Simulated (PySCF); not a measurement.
C3H10Ge2O.
Geometry (PBE0-D3(BJ)/def2-SVP, Å), atoms numbered from 1 in this order:
```xyz
16
C3H10Ge2O angstrom
Ge     2.563   -0.080   -0.151
O      1.137    0.589   -0.965
Ge    -0.077   -0.128   -2.055
C     -1.705   -0.210   -1.018
C     -1.911    0.796    0.085
C     -1.644   -0.633    0.426
H      3.108   -1.275   -0.962
H      2.155   -0.543    1.263
H      3.600    1.052   -0.069
H     -0.197    0.813   -3.270
H      0.420   -1.527   -2.491
H     -2.599   -0.510   -1.575
H     -1.109    1.516    0.271
H     -2.921    1.188    0.235
H     -0.668   -0.878    0.858
H     -2.467   -1.241    0.814
```

A calculation gives these core lines: C 1s: 290.20 (area 1), 290.50 (area 2) eV; O 1s: 536.69 eV.

The calculation used PySCF 2.14.0, delta-SCF UKS SCAN, pcX-2 on the ionised atom, pcseg-1 elsewhere, spin-free X2C. One conformer (not necessarily the lowest) at the PBE0-D3(BJ)/def2-SVP geometry, without solvent, vibrations or thermal averaging.

Task: Order the carbon atoms by C 1s binding energy.

Result: 290.20 eV: C4 (sp3 carbon bound to germanium); 290.50 eV: C5/C6 (three-membered-ring carbon). Lowest listed C 1s: C4, bonded to 2 C, H and Ge. Highest, 0.30 eV above it: C5/C6, bonded to 2 C and 2 H. Summing the Pauling electronegativity differences to the bonded atoms, each weighted by its formal bond order, gives -0.89 for the lowest site and -0.70 for the highest.

Bonded neighbours of each site: O2: 2 Ge; C4: 2 C, H and Ge; C5/C6: 2 C and 2 H.

Task: Which effective nuclear charge Zeff reproduces each element's mean 1s value in the hydrogen-like formula E = 13.606 eV × Zeff²?

Result: C (Z = 6): mean 290.4 eV, Zeff = 4.62, Z − Zeff = 1.38; O (Z = 8): mean 536.7 eV, Zeff = 6.28, Z − Zeff = 1.72. Means run over the listed sites, weighted by atom count.

One atom of each set of topologically equivalent atoms was ionised and stands for the set; in this conformer not all members are related by symmetry, and their own values weren't computed. No level of germanium is listed.

Time and hardware: the PySCF run behind this (16 atoms in its input) took 42 s of wall time on one thread (processor not recorded).
